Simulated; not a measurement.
A set of 12 reactions (ligand exchange), with CCSD(T)/CBS values in kJ/mol:

```
                                                                            reaction      ΔE
                                             `C[SiH](N)N` + H₂S → `N[SiH](N)S` + CH₄   -75.3
                                     `BC(=N)F` + `CO[SiH2]N` → `BN[SiH2]OC` + `N=CF`  -130.2
                       `CO[SiH2]B(O)F` + `O[SiH](O)F` → `CO[SiH2]O[SiH](O)F` + `OBF`  -155.9
                    `BC(F)OC=O` + `[F][Al]([F])[SH]` → `B[S][Al]([F])[F]` + `O=COCF`  -113.8
                             `BO[SiH](C)F` + `C[SiH2]N` → `BN[SiH2]C` + `C[SiH](O)F`    -6.6
                                                         `CCBO` + NH₃ → `NBO` + `CC`  -116.9
                       `N[SiH]([AsH2])C=O` + `C[SeH]` → `C[Se][AsH2]` + `N[SiH2]C=O`    -1.3
                                           `O[SiH](F)F` + `BN` → `BN[SiH](F)F` + H₂O    55.4
                                 `[NH2][SnH2][Cl]` + CH₃OH → `C[O][SnH2][NH2]` + HCl    76.4
`[SiH3][N]([SiH3])[AlH][Cl]` + `C=C(N)Br` → `C=C(Br)N[SiH3]` + `[SiH3][NH][AlH][Cl]`     5.3
               `[SiH3][SiH2][SiH2][GeH3]` + `BN` → `BN[SiH2][SiH3]` + `[SiH3][GeH3]`   -16.8
                     `NC(F)[SiH2]Cl` + `C=CN[SiH3]` → `C=CN([SiH3])[SiH2]Cl` + `NCF`   -80.6
```

Program: an electronic-structure code. Geometries: PBE0-D4/def2-TZVP. ΔE: electronic, gas phase. CBS: MP2 limit from def2 TZ/QZ plus the TZ coupled-cluster correction, frozen cores. This one scheme is used for every species. DFT in def2-TZVPP. B3LYP here is the variant with VWN-RPA as its local correlation; programs differ in this. Elements past krypton have def2 core potentials. For As, Br, Ge, Se, Sn outer-core shells are correlated without core-valence functions, which leaves a few kJ/mol of doubt a bond. Scalar relativity is left out up to krypton. Each species was taken in one conformer, which may not be the lowest. Close contacts that the SMILES don't draw, and that count in the energies: H···Al 1.92 Å in `B[S][Al]([F])[F]`.

(1) Give the mean, mean absolute and largest difference (level minus CCSD(T)/CBS, kJ/mol) for: PBE-D4, r2SCAN-D4, B3LYP-D4, ωB97X-V, PBE, r2SCAN, PBE0, HF/def2-TZVPP, SCS-MP2/def2-TZVPP, CCSD(T)/def2-TZVPP, MP2/def2-QZVPP, SCS-MP2/def2-QZVPP, HF/CBS(def2), CCSD/CBS(def2). (Estimate.)

The largest T1 diagnostic in the set is 0.015, for `B[S][Al]([F])[F]` (customary mark 0.02).

CCSD(T)/CBS is a level of theory with its own doubt, and the functionals carry their triple-zeta basis error, so these figures describe this set and don't rank the functionals.

Answers

(1) The calculation gave: 
```json
{"level": "PBE-D4", "mean": "5.1", "mean absolute": "7.3", "largest": "26.1"}
{"level": "r2SCAN-D4", "mean": "2.0", "mean absolute": "4.6", "largest": "9.9"}
{"level": "B3LYP-D4", "mean": "1.4", "mean absolute": "4.0", "largest": "12.2"}
{"level": "ωB97X-V", "mean": "2.4", "mean absolute": "3.0", "largest": "8.1"}
{"level": "PBE", "mean": "5.9", "mean absolute": "8.4", "largest": "29.7"}
{"level": "r2SCAN", "mean": "2.2", "mean absolute": "4.9", "largest": "11.8"}
{"level": "PBE0", "mean": "4.3", "mean absolute": "6.2", "largest": "18.9"}
{"level": "HF/def2-TZVPP", "mean": "0.4", "mean absolute": "12.9", "largest": "29.6"}
{"level": "SCS-MP2/def2-TZVPP", "mean": "-2.2", "mean absolute": "3.6", "largest": "-10.1"}
{"level": "CCSD(T)/def2-TZVPP", "mean": "-0.1", "mean absolute": "1.5", "largest": "-3.2"}
{"level": "MP2/def2-QZVPP", "mean": "-2.8", "mean absolute": "3.1", "largest": "-7.1"}
{"level": "SCS-MP2/def2-QZVPP", "mean": "-2.2", "mean absolute": "3.5", "largest": "-10.3"}
{"level": "HF/CBS(def2)", "mean": "-0.1", "mean absolute": "13.3", "largest": "29.3"}
{"level": "CCSD/CBS(def2)", "mean": "0.4", "mean absolute": "2.0", "largest": "6.3"}
```

Wall times of runs on species here (2 to 14 atoms): PBE-D4/def2-TZVPP single point (47 runs), 0.2 to 9.5 s each on 2 to 8 threads, plus one NVIDIA H100 GPU for 3 of the runs; r2SCAN-D4/def2-TZVPP single point (47 runs), 0.45 to 9 s each on 2 to 8 threads, plus one NVIDIA H100 GPU for 3 of the runs; wB97X-V/def2-TZVPP single point (47 runs), 0.45 to 15 s each on 2 to 8 threads, plus one NVIDIA H100 GPU for 3 of the runs; CCSD(T)/def2-QZVPP single point (17 runs), 0.95 s to 5.7 min each on 2 threads, plus one NVIDIA H100 GPU for 7 of the runs; MP2/def2-QZVPP single point (30 runs), 3.2 to 42 s each on 2 to 8 threads, plus one NVIDIA H100 GPU for 3 of the runs; PBE0-D4/def2-TZVP vibrational analysis (36 runs), 0.8 s to 4 min each on 2 to 8 threads, plus one NVIDIA H100 GPU for 2 of the runs. They ran on various AMD EPYC, Arm Neoverse and Intel Xeon processors (where recorded). Some hosts and some GPUs were shared with other jobs. The program was a development build.
